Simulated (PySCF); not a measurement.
Isomers of C9H9N, mass 131.073 u with the commonest isotopes. The calculation used PBE0/pcSseg-1 in PySCF (dipole) on a GFN2-xTB geometry, gas phase. One conformer each, none proved a minimum here; rigid rotors.

Question: Order these by rotational constant C, smallest first.
A. `[CH2:1]=[N:2][C@:3]12[CH:4]=[CH:5][C@@H:6]3[C@H:7]([CH:8]=[CH:9]1)[C@H:10]23` with C1–N2–C3–C4 -141°, N2–C3–C4–C5 150°, C4–C5–C6–C7 56°, C5–C6–C7–C8 0°, C6–C7–C8–C9 -56°
B. `Cc1ccn2ccccc12`
C. `[NH2:1][CH2:2][C:3]#[C:4][c:5]1[cH:6][cH:7][cH:8][cH:9][cH:10]1` with H–N1–C2–C3 59° and -60°
D. `CC1=C(C#N)C=CC12CC2`

Answer: C (507.1 MHz), D (803.5 MHz), B (887.9 MHz), A (1298 MHz).

Question: Order these by dipole moment, smallest first.
A. `[NH2:1][CH2:2][C:3]#[C:4][c:5]1[cH:6][cH:7][cH:8][cH:9][cH:10]1` with H–N1–C2–C3 59° and -60°
B. `[N:1]#[C:2][CH2:3][CH2:4][c:5]1[cH:6][cH:7][cH:8][cH:9][cH:10]1` with C2–C3–C4–C5 64°, C3–C4–C5–C6 -90°
C. 5-methylindole, `Cc1ccc2[nH]ccc2c1`
D. `c1cn2c(cccc2)c1C`
E. `CC1=C(C#N)C=CC12CC2`
F. `[CH2:1]=[N:2][C@:3]12[CH:4]=[CH:5][C@@H:6]3[C@H:7]([CH:8]=[CH:9]1)[C@H:10]23` with C1–N2–C3–C4 -141°, N2–C3–C4–C5 150°, C4–C5–C6–C7 56°, C5–C6–C7–C8 0°, C6–C7–C8–C9 -56°

Answer: D (0.85 D), A (1.16 D), F (1.64 D), C (1.93 D), B (3.68 D), E (5.81 D).

Question: Order these by out-of-plane moment Σ m c² = (Ia + Ib − Ic)/2, smallest first.
A. `[N:1]#[C:2][CH2:3][CH2:4][c:5]1[cH:6][cH:7][cH:8][cH:9][cH:10]1` with C2–C3–C4–C5 64°, C3–C4–C5–C6 -90° (3-phenylpropionitrile)
B. `c1ccc2n(c1)ccc2C`
C. `CC1=C(C#N)C=CC12CC2`
D. `[NH2:1][CH2:2][C:3]#[C:4][c:5]1[cH:6][cH:7][cH:8][cH:9][cH:10]1` with H–N1–C2–C3 59° and -60°
E. `[CH2:1]=[N:2][C@:3]12[CH:4]=[CH:5][C@@H:6]3[C@H:7]([CH:8]=[CH:9]1)[C@H:10]23` with C1–N2–C3–C4 -141°, N2–C3–C4–C5 150°, C4–C5–C6–C7 56°, C5–C6–C7–C8 0°, C6–C7–C8–C9 -56°

Answer: B (1.57 u·Å²), D (2.98 u·Å²), C (21.08 u·Å²), A (45.58 u·Å²), E (88.61 u·Å²).

```
                                SMILES  point group  Ia (u·Å²)  Ib (u·Å²)  Ic (u·Å²)      κ  μa (D)  μb (D)  μc (D)
                   CC1=C(C#N)C=CC12CC2           Cs     178.57     492.55     628.96  -0.78    5.80    0.27    0.00
                         NCC#Cc1ccccc1      near Cs     111.39     891.20     996.63  -0.97    1.10    0.38    0.01
C=N[C@]12C=C[C@@H]3[C@H](C=C1)[C@@H]32           C1     203.70     362.90     389.38  -0.84    0.55    0.55    1.45
                         N#CCCc1ccccc1           C1     197.04     531.12     636.99  -0.82    1.11    3.48    0.50
                        Cc1ccn2ccccc12           Cs     187.64     384.69     569.20  -0.53    0.75    0.39    0.00
                     Cc1ccc2[nH]ccc2c1            –     144.17     480.64     621.69  -0.82    1.50    1.22    0.03
```

Run times: 6 timed runs behind this (PBE0/pcSseg-1 NMR shielding; inputs of 19 atoms) took 34 to 46 s of wall time each (median 39 s), on one thread of Arm Neoverse V2 (where recorded). Some hosts were shared, so the times are rough.
